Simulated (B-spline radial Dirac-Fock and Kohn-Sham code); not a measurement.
**Relativistic shifts of the levels of Bh⁶⁺**

System: the Bh⁶⁺ ion in the configuration [Rn] 5f14 6d1 (predicted ground configuration).

Both columns are ΔSCF binding energies of the configuration average from an atomic code on a B-spline grid: non-relativistic Hartree-Fock with a point nucleus, and Dirac-Fock with a finite nucleus and the Coulomb interaction alone, averaged over the two j levels with weights 2j+1.

```tsv
shell	Hartree-Fock (eV)	Dirac-Fock (eV)	shift (eV)	shift (%)
1s	138251.4	170190.9	+31939.50	+23.10
2s	24948.7	34054.1	+9105.44	+36.50
2p	24232.4	27424.8	+3192.40	+13.17
3s	6731.2	9132.0	+2400.84	+35.67
3p	6370.3	7303.2	+932.89	+14.64
3d	5702.6	5673.1	-29.46	-0.52
4s	1932.5	2630.0	+697.47	+36.09
4p	1755.7	2020.7	+264.99	+15.09
4d	1426.1	1415.8	-10.34	-0.73
4f	962.9	891.2	-71.69	-7.44
5s	522.8	715.4	+192.60	+36.84
5p	446.0	512.3	+66.27	+14.86
5d	307.3	299.2	-8.07	-2.63
5f	132.3	115.2	-17.09	-12.92
6s	140.0	181.5	+41.47	+29.62
6p	112.6	124.0	+11.41	+10.13
6d	75.30	72.54	-2.77	-3.68
```

Relativity binds 1s, 2s, 2p, 3s, 3p, 4s, 4p, 5s, 5p, 6s, 6p more strongly, among those listed most of all 5s in relative terms, and 3d, 4d, 4f, 5d, 5f, 6d more weakly, because the contracted s and p shells screen the nucleus better.

Values without a named source are computed, but for edge energies of neutral atoms, which are taken from tables.
